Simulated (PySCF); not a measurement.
# Continuum solvent and chemical shifts

Structure with atom numbers: `[CH3:1][O:2][c:3]1[cH:4][cH:5][c:6]([C:7]([CH3:8])=[O:9])[cH:10][cH:11]1`. Hydrogens are named by the atom that carries them.

GIAO PBE0/pcSseg-1 in PySCF 2.14 on one PBE0-D3(BJ)/def2-SVP conformer, non-relativistic, equivalent nuclei averaged. Solvents enter as an IEF-PCM continuum (chloroform with ε = 4.7, dimethylsulfoxide with ε = 46.8) around the gas-phase geometry. Shifts are referred to TMS computed in the same medium.

Gas phase, δ in ppm: C7 196.0, C3 167.9, C5/C10 136.7, C6 132.3, C4/C11 116.5, C1 54.2, C8 27.3, H(C5)/H(C10) 8.12, H(C4)/H(C11) 6.87, H(C1) 3.72, H(C8) 2.47. Dipole moment 3.32 D.

**Question.** How does each δ change in the continuum?

**Answer.** 
```tsv
atoms	environment	Δδ, chloroform	Δδ, dimethylsulfoxide
C7	ketone carbonyl carbon	+4.7	+6.7
C3	aromatic carbon bearing oxygen	+1.8	+2.5
C5/C10	aromatic CH	+1.1	+1.5
C6	substituted aromatic carbon	+0.3	+0.4
C4/C11	aromatic CH	+1.4	+2.0
C1	methyl carbon bonded to O	+1.1	+1.6
C8	methyl carbon α to a carbonyl	+1.5	+2.2
H(C5)/H(C10)	hydrogen on an aromatic CH	+0.11	+0.16
H(C4)/H(C11)	hydrogen on an aromatic CH	+0.20	+0.29
H(C1)	hydrogen on a methyl carbon bonded to O	+0.14	+0.20
H(C8)	hydrogen on a methyl carbon α to a carbonyl	+0.14	+0.20
```

Changes are relative to the gas phase. The dipole moment becomes 4.04 D in chloroform, 4.32 D in dimethylsulfoxide.

**Question.** Which of the listed nuclei move most (in ppm), and what does the model miss? (N and O are left out, as their reference compounds move with the solvent too.)

**Answer.** C7 (ketone carbonyl carbon, +6.7 ppm) in dimethylsulfoxide. A continuum only polarises the solute; specific hydrogen bonds, the anisotropy of aromatic solvents and changes of geometry or conformer are outside it.

Time and hardware: 3 timed runs behind this (PBE0/pcSseg-1 NMR shielding; inputs of 21 atoms) took 26 to 61 s of wall time each, on 1 to 2 threads of Arm Neoverse V1 or Intel Xeon 6975P-C. The hosts were shared with other jobs, which can slow a run.
